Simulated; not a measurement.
CF$_{3}$O$_{2}$S, charge -1, singlet, geometry from GFN2-xTB (a state made from the parent by changing its charge) (a gas-phase anion, which may not be bound at this level), with bond 5-4 at 1.5 times its length; B3LYP/3-21G run with an electronic-structure code.

The program was given this input:
Input:
```yaml
crystal:
  periodic: [false, false, false]
  atoms:
    - {symbol: O, position_ang: [1.39666609, -1.43255648, 0.08775083]}
    - {symbol: S, position_ang: [1.15542731, -0.06581208, -0.39535671]}
    - {symbol: O, position_ang: [1.67724716, 0.97336227, 0.50318587]}
    - {symbol: C, position_ang: [-0.86985186, 0.10259734, -0.00628660]}
    - {symbol: F, position_ang: [-1.42650375, -0.19909379, 1.91830381]}
    - {symbol: F, position_ang: [-1.35886960, 1.33062000, -0.34668808]}
    - {symbol: F, position_ang: [-1.60673638, -0.77531624, -0.74831521]}
basis:
  gaussian:
    orbitals: 3-21G.json
hamiltonian:
  xc: b3lyp
total_charge: -1
scf: {lower_state_search: standard}
magnetization: {spin_polarized: true}
```
The basis file holds 3-21G in the JSON format of the Basis Set Exchange.

Q: Predict the main parts of the log of this run.

A: 
```
Functional definition: B3LYP
692 factors; integrals over basis functions are off by at most 2.1e-4 eV
mean field evaluation 1: about -23972.7290 eV, gradient 5.1e1 eV
mean field evaluation 2: about -23839.7514 eV, gradient 2.0e2 eV
mean field evaluation 4: about -23980.0828 eV, gradient 3.4e1 eV
mean field evaluation 8: about -23984.3830 eV, gradient 4.1e-1 eV
mean field evaluation 16: about -23984.5404 eV, gradient 4.1e-4 eV
mean field -23984.54040556 eV, -881.4156025989 hartree, gradient 3.6e-5 eV, S^2 0.000000; 1 other end points of the search recorded, 0 dependent functions left out
reference -23984.54057346 eV, -881.4156087690 hartree; 33, 33 occupied and 34, 34 virtual orbitals, 692 factors
Total energy: -23984.54057346 eV, -881.4156087690 hartree
```
